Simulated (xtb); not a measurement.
cobalt atom (Co), quartet (GFN2-xTB fills it here as 3d⁸4s¹, with 1.6 electrons in each d orbital, while the real atom's ground state is 3d⁷4s²).

xtb was given this input:
```
$ xtb mol.xyz --gfn 2 --uhf 3 --json

# file mol.xyz
1

Co     0.00000000     0.00000000     0.00000000
```

Problem. What does this run give for the total energy?

Solution. 
```
Item               Result
-------------  ----------
total energy   -3.4272 Eh
```
